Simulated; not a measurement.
Input:
A basis named .json is the Basis Set Exchange file of that set.

Input:
```yaml
crystal:
  periodic: [false, false, false]
  atoms:
    - {symbol: Nb, position_ang: [0.26755616, 0.12327837, 0.34899699]}
    - {symbol: O, position_ang: [1.52732369, -0.83754635, -0.31113136]}
    - {symbol: O, position_ang: [-0.47416462, -1.19608198, 1.29710490]}
    - {symbol: Cl, position_ang: [-1.14088677, 0.65968315, -1.30568617]}
basis:
  gaussian:
    orbitals: def2-TZVPPD.json
    fitting: {mean_field: def2-universal-jkfit, correlation: def2-TZVPPD-RIFIT.json}
total_charge: 1
magnetization: {spin_polarized: true, initial_magnetization: 1}
correlation: {method: mp2, electrons: outside_noble_gas}
```

Problem. Which total energy does the run end on?

Solution. -666.22106 Eh (RI-MP2/def2-TZVPPD). The basis has 187 functions.

The spin state was set by rule; other spins were not relaxed.

The determinant is spin-contaminated: <S^2> is 1.22 against 0.75 for a pure state.
